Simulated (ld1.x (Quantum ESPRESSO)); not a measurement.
## silicon: PAW pseudisation with PW91, scalar-relativistic reference atom.

ld1.x (Quantum ESPRESSO) 7.5 input, shortened:

```
&input
   title='Si', zed=14., rel=1, dft='PW91', iswitch=3,
   config='[Ne] 3s2 3p2'
 /
 &inputp
   pseudotype=3, lpaw=.true., tm=.true., lloc=-2, rcloc=1.10,
   nlcc=.true., rcore=1.05,
   which_augfun='BESSEL', rmatch_augfun=1.20
 /
4
3S  1  0   2.00   0.00  1.25  1.40  0.0
3S  1  0   0.00   1.70  1.25  1.40  0.0
3P  2  1   2.00   0.00  1.75  2.35  0.0
3P  2  1   0.00   0.15  1.75  2.35  0.0
 &test
   configts(1)='3s2 3p2'
 /
```

All-electron outer shells of the reference configuration (PW91, scalar-relativistic, ld1.x):

| shell | level (eV) | outermost node (bohr) | outermost maximum (bohr) |
| --- | --- | --- | --- |
| 2s | -139.56 | 0.15 | 0.45 |
| 2p | -95.72 | – | 0.39 |
| 3s | -10.86 | 0.72 | 1.77 |
| 3p | -4.12 | 0.72 | 2.14 |

(1) Does this generation succeed?

Answers

(1) No. ld1.x (Quantum ESPRESSO) 7.5 stopped with "new_paw_hamiltonian: negative rho": the spherical valence density built from the smooth waves and the augmentation charge turned negative at some radius.

The calculation behind this lasted 0.13 s of wall time on one thread (processor not recorded).
